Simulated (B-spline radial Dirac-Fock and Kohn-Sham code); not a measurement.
**Electron momentum distribution of At⁵²⁺: Compton profiles**

System: At⁵²⁺, configuration 1s2 2s2 2p6 3s2 3p6 3d10 4s2 4p3.

Calculated with a radial atomic solver, using the impulse approximation on configuration-average Dirac-Fock orbitals. pz is in atomic units of momentum; subshell profiles are per electron, for a selection of subshells; open shells are spread over both j values by their weights.

| pz | J total | J 3p1/2 | J 3d5/2 | J 4p3/2 |
| --- | --- | --- | --- | --- |
| 0 | 1.234 | 0.0373 | 0.0269 | 0.0729 |
| 0.46 | 1.230 | 0.0373 | 0.0269 | 0.0729 |
| 0.67 | 1.226 | 0.0373 | 0.0269 | 0.0729 |
| 0.99 | 1.216 | 0.0373 | 0.0269 | 0.0728 |
| 1.4 | 1.200 | 0.0373 | 0.0269 | 0.0725 |
| 2.1 | 1.160 | 0.0373 | 0.0269 | 0.0711 |
| 3.1 | 1.083 | 0.0371 | 0.0269 | 0.0656 |
| 4.6 | 0.9504 | 0.0361 | 0.0268 | 0.0494 |
| 6.7 | 0.7835 | 0.0329 | 0.0265 | 0.0231 |
| 9.8 | 0.6121 | 0.0244 | 0.0245 | 0.00813 |
| 14 | 0.4236 | 0.0119 | 0.0188 | 0.00686 |
| 21 | 0.2127 | 0.00244 | 0.00832 | 0.00136 |
| 31 | 0.09137 | 0.00144 | 0.00185 | 0.000558 |
| 45 | 0.03520 | 0.000936 | 0.000224 | 0.000304 |
| 66 | 0.01223 | 0.000269 | 1.50e-05 | 6.17e-05 |
| 97 | 0.003955 | 4.80e-05 | < 1e-6 | 7.20e-06 |
| 140 | 0.001198 | 7.97e-06 | < 1e-6 | < 1e-6 |

J(0) = 1.234. The 4s1/2 subshell gives the largest part, 18 %.

Mean momentum ⟨p⟩ by subshell (a.u.): 1s1/2 96.3, 2s1/2 34.4, 2p1/2 44.9, 2p3/2 37.7, 3s1/2 17.7, 3p1/2 20.9, 3p3/2 18.9, 3d3/2 22.6, 3d5/2 21.9, 4s1/2 10.9, 4p1/2 12.3, 4p3/2 11.5.
